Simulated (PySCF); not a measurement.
Run record: geometry optimisation, `C[C@H](O)C(F)(F)F` (CF3CH(OH)CH3).

Method: PBE0-D3(BJ)/def2-TZVP geometry optimisation, gas phase (PySCF 2.14.0). Start geometry: GFN2-xTB. The command runs a driver script over a list of jobs; the input below is this job's line of settings and its coordinates in Å.

Command:
```bash
OMP_NUM_THREADS=1 python probes_run.py task.json out
```

Input:
```
{"job": {"xc": "PBE0", "basis": "def2-TZVP", "d3": "d3bj", "grid": 2, "shake": 0.01, "kind": "geom"}, "charge": 0, "multiplicity": 1}
C      1.141560    -0.885070     0.014140
C      0.145760     0.230360    -0.418530
O      0.695190     1.479750    -0.138620
C     -1.149550     0.073710     0.325810
F     -1.806380    -1.075020    -0.015340
F     -2.031880     1.079790     0.018250
F     -1.045300     0.073320     1.657960
H      0.712580    -1.833090    -0.198970
H      2.048230    -0.736870    -0.519670
H      1.327420    -0.766040     1.082100
H     -0.100140     0.138390    -1.479980
H      0.102200     2.192520    -0.336180
```

Output:
```
step   0  E = -491.80782710  max force = 0.043410
step   1  E = -491.81180965  max force = 0.010880
step   2  E = -491.81240071  max force = 0.003657
step   3  E = -491.81259073  max force = 0.000826
step   4  E = -491.81264922  max force = 0.000752
step   5  E = -491.81269274  max force = 0.000852
step   6  E = -491.81270824  max force = 0.000547
step   7  E = -491.81271199  max force = 0.000205
optimisation converged
```

Energies in Eh; «max force» is the largest Cartesian gradient component in Eh/bohr.

Problem. How much energy does the optimisation release, in eV?

Solution. E(step 0) − E(last step) = 0.004885 Eh, which is 0.133 eV.

Summary of the converged run: final energy -491.81271 Eh after 7 steps; dipole 1.61 D.

Problem. Where do the atoms end?

Solution. 0.033 Å rms from the input after alignment:
```
atom  x, y, z in Å
C1     0.9964   -0.9884   -0.1345
C2     0.1663    0.2497   -0.3673
O3     0.9060    1.3651    0.0511
C4    -1.1582    0.1898    0.3837
F5    -1.9362   -0.7916   -0.0875
F6    -1.8329    1.3444    0.2282
F7    -1.0060   -0.0036    1.6933
H8     0.4521   -1.8843   -0.4343
H9     1.9113   -0.9200   -0.7228
H10    1.2648   -1.0677    0.9194
H11   -0.1080    0.3262   -1.4293
H12    0.3879    2.1602   -0.1059
```

Problem. How long does this job take on an Arm Neoverse V2 with one thread (shared host)? And the peak memory of the process?

Solution. About 2.8 min, with 1.1 GiB resident at the peak, the Python interpreter and its libraries included.
Labels such as C1 count atoms from 1, the log's own numbers from 0.
